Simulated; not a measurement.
H5OSi2, charge -1, singlet, geometry from GFN2-xTB of the parent state (a state made from the parent by changing its charge) (a gas-phase anion, which may not be bound at this level).

The program was given this input:
Input:
```yaml
crystal:
  periodic: [false, false, false]
  atoms:
    - {symbol: Si, position_ang: [1.54379394, -0.43422342, 0.39501136]}
    - {symbol: O, position_ang: [-0.03710541, -0.09917460, 0.23599515]}
    - {symbol: Si, position_ang: [-1.43565834, 0.41521007, -0.39304454]}
    - {symbol: H, position_ang: [1.90743865, -1.40401670, -0.62842337]}
    - {symbol: H, position_ang: [2.27646043, 0.82369731, 0.36453240]}
    - {symbol: H, position_ang: [-1.24322432, 1.78997057, -0.85374532]}
    - {symbol: H, position_ang: [-1.76684789, -0.47438927, -1.50486579]}
    - {symbol: H, position_ang: [-2.39088219, 0.32432197, 0.70700531]}
basis:
  gaussian:
    orbitals: def2-SV_P_.json
hamiltonian:
  xc: cam_b3lyp
total_charge: -1
```
The basis file holds def2-SV(P) in the JSON format of the Basis Set Exchange.

Problem. Predict the total energy from CAM-B3LYP/def2-SV(P).

Solution. -656.9470 Eh

Problem. Give the number of basis functions at the level CAM-B3LYP/def2-SV(P).

Solution. 60

A gas-phase anion may not be bound at this level; its values then depend on the basis.
